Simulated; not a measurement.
`FB(F)[CH2][SbH2]` + `C=C[SiH2]Cl` → `Cl[SiH2][SbH2]` + `C=CCB(F)F`  (redistribution)

Gas-phase electronic energies from the program, PBE0-D4/def2-TZVP geometries. CCSD(T)/CBS adds triple-zeta CCSD(T) − MP2 to the extrapolated MP2 energy (def2 sets, frozen cores). Functionals use def2-TZVPP. B3LYP here is the variant with VWN-RPA as its local correlation; programs differ in this. HSE06 is defined as in plane-wave codes. def2 core potentials past Kr. For Sb outer-core shells are correlated without core-valence functions, which leaves a few kJ/mol of doubt a bond. One conformer a species, not always the lowest.

```csv
level,ΔE (kcal/mol),difference from CCSD(T)/CBS
revPBE-D4,-1.2,-1.8
r2SCAN-D4,-0.6,-1.2
PBE0-D4,-2.1,-2.7
B3LYP-D4,-0.1,-0.7
PBE,-2.2,-2.8
BLYP,-0.3,-0.9
r2SCAN,-0.7,-1.3
HSE06,-2.3,-2.9
CAM-B3LYP,-0.5,-1.1
HF/def2-SVP,-2.7,-3.3
MP2/def2-SVP,-2.1,-2.7
CCSD/def2-SVP,-3.1,-3.7
SCS-MP2/def2-TZVPP,2.1,1.5
CCSD(T)/def2-TZVPP,1.3,0.7
MP2/def2-QZVPP,1.4,0.8
SCS-MP2/def2-QZVPP,1.7,1.1
CCSD(T)/CBS,0.6,0
```

Largest T1 diagnostic among the species: 0.013.

Leaving LDA and LC-ωPBE aside and taking each functional with its dispersion term where it has one, the values, not all of them listed here, spread over 2.6 kcal/mol, from HSE06-D4 to B2PLYP. LDA lies −1.5 kcal/mol from PBE without D4. In def2-TZVPP, CCSD(T) changes the Hartree–Fock value by +1.3 kcal/mol (the triples alone add +0.3 kcal/mol) and MP2 changes it by +1.8 kcal/mol.

CCSD(T)/CBS has its own doubt, a few kJ/mol and more with outer-core shells, so smaller differences from it don't rank the levels.

Wall-clock times of runs on species here (7 to 11 atoms): revPBE-D4/def2-TZVPP single point (4 runs), 1.1 to 2.9 s each; PBE0-D4/def2-TZVPP single point (4 runs), 1.4 to 4.2 s each; MP2/def2-QZVPP single point (4 runs), 12 to 30 s each; PBE0-D4/def2-TZVP vibrational analysis (4 runs), 80 s to 2.8 min each. They ran on 2 to 4 threads of AMD EPYC 9R45 or Arm Neoverse V1 (where recorded). Some hosts were shared with other jobs. The program was a development build.
